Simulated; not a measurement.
Input file for In(H)(Cl)2(HOMe) (CH5Cl2InO), SMILES CO.[Cl][InH][Cl] (of its parts, which are bonded in the computed structure), neutral, multiplicity 1, PBE-D3(BJ)/def2-SVP.

Input:
```yaml
crystal:
  periodic: [false, false, false]
  atoms:
    - {symbol: In, position_ang: [-0.55010987, 0.41473381, 0.12857673]}
    - {symbol: H, position_ang: [-2.09522474, 0.73719651, 0.77014718]}
    - {symbol: Cl, position_ang: [1.46365410, 0.97454701, 1.23422008]}
    - {symbol: Cl, position_ang: [-0.16534832, 0.12138743, -2.21140466]}
    - {symbol: C, position_ang: [0.82601772, -2.48828021, 0.95273992]}
    - {symbol: O, position_ang: [-0.15610638, -1.85867649, 0.13620104]}
    - {symbol: H, position_ang: [0.93628980, -3.54243245, 0.65901703]}
    - {symbol: H, position_ang: [0.46549075, -2.44588157, 1.98796465]}
    - {symbol: H, position_ang: [1.79319546, -1.96699092, 0.89431667]}
    - {symbol: H, position_ang: [0.07717887, -1.93564070, -0.80561515]}
basis:
  gaussian:
    orbitals: def2-SVP
hamiltonian:
  xc: pbe
  dispersion: d3bj
relax: {f_tol: 0.002, max_steps: 200}
```

It prints:

```
WARN dft: RAYON_NUM_THREADS=1 ignored (pool sized by the plan → 1); use --threads N
Functional definition: PBE
integrals: 0.07 GiB planned
1297 factors; their error is unknown
mean field: 0.34 GiB planned
mean field evaluation 1: about -33357.4645 eV, gradient 5.1e1 eV
mean field evaluation 2: about -33346.3626 eV, gradient 8.9e1 eV
mean field evaluation 4: about -33363.1554 eV, gradient 4.9e0 eV
mean field evaluation 8: about -33363.2088 eV, gradient 1.1e-1 eV
mean field evaluation 16: about -33363.1603 eV, gradient 1.9e-4 eV
mean field -33363.16033758 eV, -1226.0735280438 hartree, gradient 3.5e-5 eV, S^2 0.000000; 0 other end points of the search recorded, 0 dependent functions left out
the calculation of the forces begins
reference -33363.16038787 eV, -1226.0735298919 hartree; 37, 37 occupied and 78, 78 virtual orbitals, 1297 factors
relax step   1: F+E_penalty+E_count = -33363.40291687 eV  Δ(F+E_penalty+E_count) = +0.000e0 eV  max|allowed force component| = 5.590e-1 eV/Å  Δτ_max = 0.0000 Å  (27 SCF iters, accepted)
these checks for a lower state are left out or cut short: starts, cluster_reference, orbital_swaps, neighbouring_geometries, increment
integrals: 0.07 GiB planned
1297 factors; their error is unknown
mean field: 0.33 GiB planned
mean field -33363.18441051 eV, -1226.0744127078 hartree, gradient 1.1e-5 eV, S^2 0.000000; 0 other end points of the search recorded, 0 dependent functions left out
the calculation of the forces begins
reference -33363.18446077 eV, -1226.0744145547 hartree; 37, 37 occupied and 78, 78 virtual orbitals, 1297 factors
relax step   2: F+E_penalty+E_count = -33363.42402764 eV  Δ(F+E_penalty+E_count) = -2.111e-2 eV  max|allowed force component| = 2.192e-1 eV/Å  Δτ_max = 0.0392 Å  (30 SCF iters, accepted)
these checks for a lower state are left out or cut short: starts, cluster_reference, orbital_swaps, neighbouring_geometries, increment
integrals: 0.07 GiB planned
1297 factors; their error is unknown
mean field: 0.33 GiB planned
mean field evaluation 32: about -33363.1858 eV, gradient 1.1e-5 eV
mean field -33363.18583822 eV, -1226.0744651749 hartree, gradient 1.1e-5 eV, S^2 0.000000; 0 other end points of the search recorded, 0 dependent functions left out
the calculation of the forces begins
reference -33363.18588841 eV, -1226.0744670193 hartree; 37, 37 occupied and 78, 78 virtual orbitals, 1297 factors
relax step   3: F+E_penalty+E_count = -33363.42696626 eV  Δ(F+E_penalty+E_count) = -2.939e-3 eV  max|allowed force component| = 6.293e-2 eV/Å  Δτ_max = 0.0581 Å  (29 SCF iters, accepted)
these checks for a lower state are left out or cut short: starts, cluster_reference, orbital_swaps, neighbouring_geometries, increment
integrals: 0.07 GiB planned
1297 factors; their error is unknown
mean field: 0.33 GiB planned
mean field -33363.18720194 eV, -1226.0745152909 hartree, gradient 1.1e-5 eV, S^2 0.000000; 0 other end points of the search recorded, 0 dependent functions left out
the calculation of the forces begins
reference -33363.18725217 eV, -1226.0745171367 hartree; 37, 37 occupied and 78, 78 virtual orbitals, 1297 factors
relax step   4: F+E_penalty+E_count = -33363.42839539 eV  Δ(F+E_penalty+E_count) = -1.429e-3 eV  max|allowed force component| = 4.320e-2 eV/Å  Δτ_max = 0.0257 Å  (29 SCF iters, accepted)
these checks for a lower state are left out or cut short: starts, cluster_reference, orbital_swaps, neighbouring_geometries, increment
integrals: 0.07 GiB planned
1297 factors; their error is unknown
mean field: 0.33 GiB planned
mean field -33363.18725665 eV, -1226.0745173014 hartree, gradient 1.1e-5 eV, S^2 0.000000; 0 other end points of the search recorded, 0 dependent functions left out
the calculation of the forces begins
reference -33363.18730689 eV, -1226.0745191477 hartree; 37, 37 occupied and 78, 78 virtual orbitals, 1297 factors
relax step   5: F+E_penalty+E_count = -33363.42884764 eV  Δ(F+E_penalty+E_count) = -4.523e-4 eV  max|allowed force component| = 3.856e-2 eV/Å  Δτ_max = 0.0318 Å  (29 SCF iters, accepted)
these checks for a lower state are left out or cut short: starts, cluster_reference, orbital_swaps, neighbouring_geometries, increment
integrals: 0.07 GiB planned
1297 factors; their error is unknown
mean field: 0.33 GiB planned
mean field -33363.18772141 eV, -1226.0745343810 hartree, gradient 1.1e-5 eV, S^2 0.000000; 0 other end points of the search recorded, 0 dependent functions left out
the calculation of the forces begins
reference -33363.18777164 eV, -1226.0745362269 hartree; 37, 37 occupied and 78, 78 virtual orbitals, 1297 factors
relax step   6: F+E_penalty+E_count = -33363.42918649 eV  Δ(F+E_penalty+E_count) = -3.388e-4 eV  max|allowed force component| = 1.617e-2 eV/Å  Δτ_max = 0.0081 Å  (28 SCF iters, accepted)
these checks for a lower state are left out or cut short: starts, cluster_reference, orbital_swaps, neighbouring_geometries, increment
integrals: 0.07 GiB planned
1297 factors; their error is unknown
mean field: 0.33 GiB planned
mean field -33363.18721272 eV, -1226.0745156870 hartree, gradient 1.1e-5 eV, S^2 0.000000; 0 other end points of the search recorded, 0 dependent functions left out
the calculation of the forces begins
reference -33363.18726292 eV, -1226.0745175318 hartree; 37, 37 occupied and 78, 78 virtual orbitals, 1297 factors
relax step   7: F+E_penalty+E_count = -33363.42894297 eV  Δ(F+E_penalty+E_count) = +2.435e-4 eV  max|allowed force component| = 6.116e-2 eV/Å  Δτ_max = 0.0187 Å  (28 SCF iters, rejected (line search))
these checks for a lower state are left out or cut short: starts, cluster_reference, orbital_swaps, neighbouring_geometries, increment
integrals: 0.07 GiB planned
1297 factors; their error is unknown
mean field: 0.33 GiB planned
mean field evaluation 64: about -33363.1879 eV, gradient 2.9e-5 eV
mean field -33363.18791205 eV, -1226.0745413868 hartree, gradient 1.1e-5 eV, S^2 0.000000; 0 other end points of the search recorded, 0 dependent functions left out
the calculation of the forces begins
reference -33363.18796227 eV, -1226.0745432324 hartree; 37, 37 occupied and 78, 78 virtual orbitals, 1297 factors
relax step   8: F+E_penalty+E_count = -33363.42930397 eV  Δ(F+E_penalty+E_count) = -1.175e-4 eV  max|allowed force component| = 7.939e-3 eV/Å  Δτ_max = 0.0091 Å  (29 SCF iters, accepted)
these checks for a lower state are left out or cut short: starts, cluster_reference, orbital_swaps, neighbouring_geometries, increment
integrals: 0.07 GiB planned
1297 factors; their error is unknown
mean field: 0.33 GiB planned
mean field -33363.18786158 eV, -1226.0745395322 hartree, gradient 1.1e-5 eV, S^2 0.000000; 0 other end points of the search recorded, 0 dependent functions left out
the calculation of the forces begins
reference -33363.18791180 eV, -1226.0745413776 hartree; 37, 37 occupied and 78, 78 virtual orbitals, 1297 factors
relax step   9: F+E_penalty+E_count = -33363.42931939 eV  Δ(F+E_penalty+E_count) = -1.542e-5 eV  max|allowed force component| = 7.417e-3 eV/Å  Δτ_max = 0.0063 Å  (23 SCF iters, accepted)
these checks for a lower state are left out or cut short: starts, cluster_reference, orbital_swaps, neighbouring_geometries, increment
integrals: 0.07 GiB planned
1297 factors; their error is unknown
mean field: 0.33 GiB planned
mean field -33363.18791457 eV, -1226.0745414793 hartree, gradient 1.9e-5 eV, S^2 0.000000; 0 other end points of the search recorded, 0 dependent functions left out
the calculation of the forces begins
reference -33363.18796478 eV, -1226.0745433247 hartree; 37, 37 occupied and 78, 78 virtual orbitals, 1297 factors
relax step  10: F+E_penalty+E_count = -33363.42932038 eV  Δ(F+E_penalty+E_count) = -9.928e-7 eV  max|allowed force component| = 3.965e-3 eV/Å  Δτ_max = 0.0018 Å  (21 SCF iters, accepted)
these checks for a lower state are left out or cut short: starts, cluster_reference, orbital_swaps, neighbouring_geometries, increment
integrals: 0.07 GiB planned
1297 factors; their error is unknown
mean field: 0.33 GiB planned
mean field -33363.18790113 eV, -1226.0745409854 hartree, gradient 2.0e-5 eV, S^2 0.000000; 0 other end points of the search recorded, 0 dependent functions left out
the calculation of the forces begins
reference -33363.18795134 eV, -1226.0745428307 hartree; 37, 37 occupied and 78, 78 virtual orbitals, 1297 factors
relax step  11: F+E_penalty+E_count = -33363.42932158 eV  Δ(F+E_penalty+E_count) = -1.204e-6 eV  max|allowed force component| = 1.897e-3 eV/Å  Δτ_max = 0.0006 Å  (20 SCF iters, accepted)
integrals: 0.07 GiB planned
1297 factors; their error is unknown
mean field: 0.33 GiB planned
mean field evaluation 96: about -33363.2367 eV, gradient 3.0e-2 eV
mean field -33363.18790113 eV, -1226.0745409854 hartree, gradient 2.0e-5 eV, S^2 0.000000; 1 other end points of the search recorded, 0 dependent functions left out
the calculation of the forces begins
reference -33363.18795134 eV, -1226.0745428307 hartree; 37, 37 occupied and 78, 78 virtual orbitals, 1297 factors
Total energy: -33363.42937180 eV, -1226.0834148689 hartree
Atom 0 at    -0.546266     0.432265     0.140633 Å, force     0.000763    -0.000249    -0.000293 eV/Å
Atom 1 at    -2.108106     0.808872     0.744875 Å, force    -0.000051    -0.000133     0.000098 eV/Å
Atom 2 at     1.488738     0.993242     1.245665 Å, force    -0.000582    -0.000495    -0.000400 eV/Å
Atom 3 at    -0.131000     0.026025    -2.206734 Å, force    -0.000155     0.000227    -0.000012 eV/Å
Atom 4 at     0.830813    -2.496406     0.947108 Å, force    -0.001670     0.001350    -0.001822 eV/Å
Atom 5 at    -0.216734    -1.886517     0.169798 Å, force     0.001897    -0.000565     0.001862 eV/Å
Atom 6 at     1.016667    -3.527052     0.583752 Å, force     0.000482    -0.000186     0.000102 eV/Å
Atom 7 at     0.472928    -2.546290     1.992040 Å, force    -0.000337    -0.000019     0.000295 eV/Å
Atom 8 at     1.764450    -1.897607     0.918844 Å, force    -0.000017    -0.000336     0.000339 eV/Å
Atom 9 at     0.023548    -1.896569    -0.789817 Å, force    -0.000329     0.000405    -0.000168 eV/Å
Dipole moment:    -0.157818    -0.624434     0.278061 e Å
```

Self-consistency was reached.
